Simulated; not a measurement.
Values are calculated unless marked as measured or tabulated.
All-electron atom: Rn2+ in [Xe] 4f14 5d9 6s2 6p4 5f1 (not the ground configuration).

Code: a radial shooting solver on a logarithmic mesh with Libxc functionals. Model: scalar-relativistic Kohn-Sham, PBE, spin-polarised, spherical densities, point nucleus; open shells are filled with parallel spins first (spin-orbit coupling, left out, can overturn this in heavy ions).

Energy parts (hartree):
| part | energy |
|---|---|
| total | -23553.1998 |
| kinetic | 27033.3469 |
| electron-nucleus | -59034.8986 |
| Hartree | 8866.8746 |
| exchange-correlation | -418.5227 |

Orbitals (lengths in bohr, moments of r in powers of bohr; <r^-3> diverges for s and p1/2):
orbital  occ.  eigenvalue (hartree)  <r^-3>
1s up       1             -3626.486       -
1s down     1             -3626.484       -
2s up       1             -661.2287       -
2s down     1             -661.2224       -
2p up       3             -560.5858   35870
2p down     3             -560.5797   35870
3s up       1             -162.9532       -
3s down     1             -162.9488       -
3p up       3             -134.5085    8476
3p down     3             -134.5038    8476
3d up       5             -107.3298   995.2
3d down     5             -107.3237   995.2
4s up       1             -39.63909       -
4s down     1             -39.63124       -
4p up       3             -30.32913    2143
4p down     3             -30.32166    2143
4d up       5             -20.12346   225.5
4d down     5             -20.11493   225.5
4f up       7              -8.99966   48.02
4f down     7              -8.98957   48.05
5s up       1              -8.42616       -
5s down     1              -8.38976       -
5p up       3              -5.69671   451.1
5p down     3              -5.65463   452.7
5d up       5              -2.66724   35.69
5d down     4              -2.61659   35.99
6s up       1              -1.63852       -
6s down     1              -1.56074       -
6p up       3              -1.03270   65.62
6p down     1              -0.95307   65.01
7s up       0              -0.47276       -
6d up       0              -0.45277   3.216
7s down     0              -0.43226       -
6d down     0              -0.39599   2.793
5f up       1              -0.31496   1.329
5f down     0              -0.25104   1.199

The highest occupied level is 5f up at -8.570 eV. The configuration is held as typed, so some empty levels lie below it. Spin moment in Bohr magnetons: 4.

The run behind this took 0.4 s of wall time on one thread (processor not recorded).
